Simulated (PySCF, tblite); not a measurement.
Isomers of C4H4Cl3 (doublet state). Level: GFN2-xTB in tblite, geometry and Hessian alike; calculated harmonic values, unscaled, isolated species. Errors from tens to a few hundred cm⁻¹ against measured bands are possible. One conformer each. Open shells enter through the occupations alone, without spin polarisation, and single modes of such species can be off by tens of per cent.

Electronic energies: B3LYP/pcH-1 single points on the GFN2-xTB geometries (PySCF, gas phase).

```tsv
SMILES	electronic energy, lowest = 0 (kcal/mol)
Cl[C](Cl)C1(Cl)CC1	8.9
[CH2]/C=C\C(Cl)(Cl)Cl	3.2
[CH2]/C=C/C(Cl)(Cl)Cl	0.0
```

Question: How do GFN2-xTB zero-point energies change the relative energies?

Answer: 
```tsv
SMILES	ZPE (kcal/mol)	of it from modes above 1550 cm⁻¹	electronic (kcal/mol)	with ZPE, lowest = 0 (kcal/mol)	lowest mode (cm⁻¹)	rings
[CH2]/C=C/C(Cl)(Cl)Cl	40.2	17.8	0.0	0.0	5	0
[CH2]/C=C\C(Cl)(Cl)Cl	40.4	17.8	3.2	3.3	72	0
Cl[C](Cl)C1(Cl)CC1	42.1	17.8	8.9	10.8	20	1
```

The zero-point energies span 1.9 kcal/mol, from `[CH2]/C=C/C(Cl)(Cl)Cl` to `Cl[C](Cl)C1(Cl)CC1`. The order is unchanged.

Question: And how do the electronic energies of GFN2-xTB itself compare?

Answer: `[CH2]/C=C/C(Cl)(Cl)Cl` 5.0; `[CH2]/C=C\C(Cl)(Cl)Cl` 6.2; `Cl[C](Cl)C1(Cl)CC1` 0.0 kcal/mol, lowest = 0. Against the energies above, taken from the same isomer `[CH2]/C=C/C(Cl)(Cl)Cl`, the largest difference is 13.9 kcal/mol.

Wall-clock times with 11 atoms in the input: PySCF (3 runs), 58 s to 1.7 min each. They ran on one thread of various Arm Neoverse and Intel Xeon processors. The hosts were shared, so the times are rough.
